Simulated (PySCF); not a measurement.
**A series of trigonal bipyramidal complexes of Different ions with CN ligands**

All values are computed with PySCF: state-averaged CASSCF of the d shell with SC-NEVPT2, spin-free X2C, triple-zeta basis on the metal and double-zeta on the ligands, mean-field spin-orbit coupling; DFT geometries.

```tsv
complex	point group	M–L / Å	L–M–L / ° (cis)	solvent
[Mn(CN)5]3-	C1	2.21–2.35	90–120	water
[Mn(CN)5]2-	D3h	2.01–2.07	90–120	water
[V(CN)5]2-	C3v	2.07–2.12	84–119	water
[Cr(CN)5]3-	C2v	2.10–2.15	90–122	water
[Ti(CN)5]3-	Cs	2.22	87–120	water
[Ti(CN)5]2-	C2v	2.14–2.18	85–125	water
```

For [Mn(CN)5]2- the d shell alone is too small an active space: its values show what this model gives and aren't sound predictions.

Q: Rank by the nephelauxetic ratio at CASSCF level, lowest first.
A. [Mn(CN)5]2-
B. [V(CN)5]2-
C. [Mn(CN)5]3-
D. [Ti(CN)5]3-
E. [Cr(CN)5]3-

A: D (0.710), B (0.770), A (0.804), E (0.830), C (0.912).

Q: Rank by the spin-orbit constant ζ, lowest first.
A. [Mn(CN)5]3-
B. [Ti(CN)5]2-
C. [V(CN)5]2-
D. [Mn(CN)5]2-
E. [Ti(CN)5]3-
F. [Cr(CN)5]3-

A: E (96 cm⁻¹), B (122 cm⁻¹), C (172 cm⁻¹), F (214 cm⁻¹), A (301 cm⁻¹), D (317 cm⁻¹).

Q: What are the ground states and moments?

A: 
```csv
complex,shell,ground state (NEVPT2),total orbital splitting (CASSCF fit) / cm⁻¹,μeff(300 K) / μB
[Mn(CN)5]3-,d5,6S-like,10077,5.92
[Mn(CN)5]2-,d4,5A1',24704,4.89
[V(CN)5]2-,d2,3A2,24456,2.81
[Cr(CN)5]3-,d4,5A1,19476,4.89
[Ti(CN)5]3-,d2,3A'',21856,2.86
[Ti(CN)5]2-,d1,2A2,23548,1.81
```

In [V(CN)5]2-, [Ti(CN)5]3-, [Ti(CN)5]2- the metal orbitals mix much with the ligands', for which an active space of the metal shell alone is small.

Time and hardware: 6 timed runs behind this (inputs of 11 atoms) needed 17 to 30 s of wall time each (median 23 s), on one thread of various Arm Neoverse and Intel Xeon processors. The hosts were shared, so the times are rough.
